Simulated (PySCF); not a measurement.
# Working with the constants of SrAt

UHF-CCSD(T) constants of SrAt, ²Σ⁺ (doublet), unpaired electrons σ ↑ (PySCF, scalar-relativistic core potentials, basis sets Sr def2-SVP with ECP28, At def2-SVP with ECP60; masses 87.9056 and 209.9871 u):

* ωe: 148.8 cm⁻¹
* ωexe: 0.254 cm⁻¹
* Be: 0.027744 cm⁻¹
* αe: 6.97e-05 cm⁻¹
* De to Sr + At: 2.56 eV

Question: What force constant and bond length do these constants imply?

Answer: Reduced mass μred = 61.965 u; k = 5.8918×10⁻⁷·μred·ωe² (u, cm⁻¹, mdyn/Å) = 0.808 mdyn/Å; Re = √(16.8576/(μred·Be)) (u, cm⁻¹, Å) = 3.131 Å.

Question: Estimate the centrifugal constant D from the Kratzer relation and find the Dunham coefficient a1.

Answer: D = 4Be³/ωe² = 3.86e-09 cm⁻¹; a1 = −1 − αeωe/(6Be²) = -3.25.

Correlated steps freeze 4 core orbitals. Correlated levels converge slowly with the basis: in double zeta they bind strong bonds too weakly, by up to about 1 eV, and carry superposition errors of some tenths. Spin–orbit coupling is left out, which matters for elements this heavy, above all for dissociation energies. The state is the lowest determinant that a PBE0 search found; another state may lie lower at other levels.
